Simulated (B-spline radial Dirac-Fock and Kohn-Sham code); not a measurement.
Method: multi-electron Dirac-Fock with separately optimised hole states, Breit and Lamb-shift corrections added in first order. Computed with a radial finite-basis atomic code. The model has no electron correlation.

Question: An atom or ion in its tabulated ground configuration has these computed binding energies (the last is its least bound level). Which is it?

```
level  binding energy (eV)
    K              61658.3
   L1              12332.2
   L2              11841.0
   M1               4341.7
   M2               4132.2
   M3               3907.7
 M4,5               3552.9
```

Answer: Tm⁴³⁺: Z = 69 with 26 electrons, [Ar] 3d8. The hydrogen-like estimate √(E/Ry) = 67.3 for the K level lies 1.7 below Z (screening lowers it, relativity raises it); the outermost level, at 3552.9 eV, fixes the charge.

Question: An atom or ion in its tabulated ground configuration has these computed binding energies (the last is its least bound level). Which is it?

```tsv
level	binding energy (eV)
L1	12544.9
L3	10545.5
N1	641.4
N5	273.1
O3	51.04
O4,5	8.60
P1	7.20
```

Answer: Re: Z = 75 with 75 electrons, [Xe] 4f14 5d5 6s2.

Question: An atom or ion in its tabulated ground configuration has these computed binding energies (the last is its least bound level). Which is it?

```csv
level,binding energy (eV)
K,29804.2
L1,5062.3
L2,4750.0
M1,1445.0
M3,1273.1
M5,1045.3
N1,607.2
```

Answer: Sn²⁰⁺: Z = 50 with 30 electrons, [Ar] 3d10 4s2. The hydrogen-like estimate √(E/Ry) = 46.8 for the K level lies 3.2 below Z (screening lowers it, relativity raises it); the outermost level, at 607.2 eV, fixes the charge.

Question: An atom or ion in its tabulated ground configuration has these computed binding energies (the last is its least bound level). Which is it?

| level | binding energy (eV) |
| --- | --- |
| 1s | 174708.2 |
| 2s | 39491.4 |
| 2p1/2 | 38483.2 |
| 2p3/2 | 30148.5 |
| 3p1/2 | 13934.0 |
| 3d5/2 | 10803.1 |
| 4s | 7144.6 |

Answer: Bh⁷⁸⁺: Z = 107 with 29 electrons, [Ar] 3d10 4s1. The hydrogen-like estimate √(E/Ry) = 113.3 for the K level lies 6.3 above Z (screening lowers it, relativity raises it); the outermost level, at 7144.6 eV, fixes the charge.
